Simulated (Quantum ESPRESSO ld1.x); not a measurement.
Cf7+, configuration [Rn] 5f5. Calculated with ld1.x of Quantum ESPRESSO 7.5: scalar-relativistic Kohn-Sham, revPBE, spin-unpolarised, spherical densities, point nucleus.

X-ray form factor f0, the Fourier transform of the density (f0(0) = 91):

| sin(theta)/lambda (1/angstrom) | f0 (electrons) |
|---|---|
| 0.05 | 90.327 |
| 0.1 | 88.390 |
| 0.15 | 85.417 |
| 0.2 | 81.724 |
| 0.25 | 77.647 |
| 0.3 | 73.481 |
| 0.4 | 65.668 |
| 0.5 | 59.061 |
| 0.6 | 53.595 |
| 0.8 | 44.953 |
| 1 | 38.312 |
| 1.25 | 31.949 |
| 1.5 | 26.935 |
| 2 | 19.548 |

The calculation behind this took 0.9 s of wall time on one thread of Intel Xeon at 2.6 GHz. The host was shared with other jobs, which can slow a run.
